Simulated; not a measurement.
Coupled-cluster run, `B/C=C(/B)CF`.

```yaml
crystal:
  periodic: [false, false, false]
  atoms:
    - {symbol: B, position_ang: [-1.171018, -0.070627, -1.535963]}
    - {symbol: C, position_ang: [-0.889168, -0.606428, -0.103318]}
    - {symbol: C, position_ang: [0.201235, -0.138745, 0.546623]}
    - {symbol: B, position_ang: [0.599151, -0.572392, 1.950183]}
    - {symbol: C, position_ang: [0.978399, 0.849970, -0.253292]}
    - {symbol: F, position_ang: [0.291096, 0.995912, -1.510908]}
    - {symbol: H, position_ang: [-0.916655, -0.775511, -2.473524]}
    - {symbol: H, position_ang: [-2.038990, 0.744997, -1.684255]}
    - {symbol: H, position_ang: [-1.517913, -1.333880, 0.404137]}
    - {symbol: H, position_ang: [1.573641, -0.133921, 2.494271]}
    - {symbol: H, position_ang: [-0.083730, -1.372186, 2.519022]}
    - {symbol: H, position_ang: [1.987222, 0.524788, -0.514028]}
    - {symbol: H, position_ang: [1.007232, 1.853224, 0.175754]}
basis:
  gaussian: {orbitals: def2-TZVPP}
correlation: {method: ccsd_t}
```

```sh
$ dft run in.yaml --threads 4 --pin off --events-out ev --progress --plain --max-ram 10444MiB
```

The program prints (abridged):

```
Functional definition: HF
1700 factors; integrals over basis functions are off by at most 1.4e-3 eV
mean field evaluation 1: about -7248.8155 eV, gradient 3.4e1 eV
mean field evaluation 2: about -7249.0704 eV, gradient 3.4e1 eV
mean field evaluation 4: about -7252.6228 eV, gradient 4.5e0 eV
mean field evaluation 8: about -7252.6885 eV, gradient 2.8e-1 eV
mean field -7252.68894853 eV, -266.5314028093 hartree, gradient 2.8e-6 eV, S^2 0.000000; 0 other end points of the search recorded, 0 dependent functions left out
6 core orbitals not correlated: weight in the atoms' cores, before any rotation towards them, 1.000 or more for the frozen orbitals, at most 0.000 for the correlated occupied ones
reference -7252.68894853 eV, -266.5314028093 hartree; 16, 16 occupied and 262, 262 virtual orbitals, 1700 factors
second order -25.52110815 eV of doubles, -0.00000000 eV of singles
cycle   1  -26.05482226 eV  change   -5.3e-1 eV  update   1.1e-1
cycle   2  -26.71897636 eV  change   -6.6e-1 eV  update   3.4e-2
cycle   3  -26.86746133 eV  change   -1.5e-1 eV  update   1.7e-2
cycle   4  -26.85445859 eV  change    1.3e-2 eV  update   4.1e-3
cycle   5  -26.85290369 eV  change    1.6e-3 eV  update   1.8e-3
cycle   6  -26.85371512 eV  change   -8.1e-4 eV  update   5.9e-4
cycle   7  -26.85344104 eV  change    2.7e-4 eV  update   2.2e-4
cycle   8  -26.85335338 eV  change    8.8e-5 eV  update   8.5e-5
cycle   9  -26.85340063 eV  change   -4.7e-5 eV  update   3.8e-5
cycle  10  -26.85340408 eV  change   -3.5e-6 eV  update   1.4e-5
perturbative correction -1.09116187 eV, -0.0400994590 hartree
Total energy: -7280.63351448 eV, -267.5583466665 hartree
```

Hardware: 4 threads of an Arm Neoverse V1 on a shared host. Wall time 5.2 min, peak host memory 9 GiB.

Correlation energy per correlated electron: -0.873 eV. T1 diagnostic: 0.0126.
